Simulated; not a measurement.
Hs I, 108 electrons, occupied as [Rn] 5f14 6d7 7s1 (not the ground configuration).

All-electron calculation, scalar-relativistic Kohn-Sham, PBE, spin-polarised, spherical densities, point nucleus; open shells are filled with parallel spins first (spin-orbit coupling, left out, can overturn this in heavy ions). Program: a radial shooting solver on a logarithmic mesh with Libxc functionals.

Energy parts (eV):
part                       energy
total                 -1159883.57
kinetic                1509508.51
electron-nucleus      -3069676.13
Hartree                 417642.05
exchange-correlation    -17358.00

Orbitals (lengths in bohr, moments of r in powers of bohr; <r^-3> diverges for s and p1/2):
orbital  occ.  eigenvalue (eV)  <r^-3>      <r>
1s up       1        -175160.3       -  0.01044
1s down     1        -175160.3       -  0.01044
2s up       1        -35028.41       -  0.04386
2s down     1        -35028.34       -  0.04386
2p up       3        -26820.92   97690  0.04359
2p down     3        -26820.86   97690  0.04359
3s up       1        -9280.314       -   0.1142
3s down     1        -9280.285       -   0.1142
3p up       3        -7082.372   25310   0.1232
3p down     3        -7082.342   25310   0.1232
3d up       5        -5676.153    2337   0.1133
3d down     5        -5676.100    2337   0.1133
4s up       1        -2588.822       -   0.2441
4s down     1        -2588.757       -   0.2441
4p up       3        -1878.266    7223   0.2720
4p down     3        -1878.207    7223   0.2720
4d up       5        -1342.572   625.4   0.2808
4d down     5        -1342.501   625.4   0.2808
4f up       7        -829.9452   146.3   0.2679
4f down     7        -829.8784   146.3   0.2679
5s up       1        -640.7764       -   0.4860
5s down     1        -640.6258       -   0.4860
5p up       3        -407.8127    1996   0.5602
5p down     3        -407.6809    1995   0.5602
5d up       5        -216.6578   149.9   0.6369
5d down     5        -216.5245   149.9   0.6368
5f up       7         -41.5018   23.28   0.8039
5f down     7         -41.1875   23.42   0.8003
6s up       1        -104.3511       -    1.024
6s down     1        -103.7262       -    1.020
6p up       3         -46.3293   347.8    1.303
6p down     3         -45.0362   355.8    1.292
6d up       5          -5.1410   11.42    2.128
6d down     2          -3.1512   11.43    2.190
7s up       1          -8.0806       -    2.769
7s down     0          -6.1565       -    2.889

The highest occupied level is 6d down at -3.151 eV. The configuration is held as typed, so some empty levels lie below it. Summed over all electrons, <r^2> = 81.99 bohr^2, which gives a Langevin (diamagnetic) susceptibility term of -64.9 x 10^-6 cm^3/mol. Spin moment in Bohr magnetons: 4. The density falls to 0.001 e/bohr^3 at r = 4.59 bohr.

Time and hardware: the run behind this took 0.53 s on one thread (processor not recorded).
